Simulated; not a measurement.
Exchange energies: the exact (Fock) value of the Kohn-Sham orbitals and density-functional approximations, as 100 (|E| - |E exact|)/|E exact|, negative where the magnitude is too small. Species: Cd [Kr] 4d10 5s2; Cm3+ [Rn] 5f7; Rg [Rn] 5f14 6d10 7s1; Lr+ [Rn] 5f14 7s2. All-electron calculation, non-relativistic Kohn-Sham, exchange-only B88, spin-polarised, spherical densities, point nucleus. Program: a radial shooting solver on a logarithmic mesh with Libxc functionals. Every spin shell is full or empty, so the densities are truly spherical. Functionals are evaluated on that one density, not self-consistently.

functional,Cd,Cm3+,Rg,Lr+
exact (hartree),-148.732,-461.895,-586.847,-519.565
LDA,-4.89,-3.51,-3.29,-3.35
PBE,-0.38,-0.34,-0.35,-0.29
PBEsol,-2.26,-1.68,-1.59,-1.59
revPBE,-0.24,-0.27,-0.29,-0.23
RPBE,-0.19,-0.24,-0.26,-0.20
AM05,-4.55,-3.34,-3.15,-3.20
EV93,-0.23,-0.56,-0.61,-0.54
APBE,+0.37,+0.20,+0.16,+0.23
r2SCAN,-0.06,-0.23,-0.27,-0.22
TASK,-2.25,-1.69,-1.62,-1.63

Run times: 4 timed runs behind this needed 0.2 to 0.34 s of wall time each, on one thread (processor not recorded).
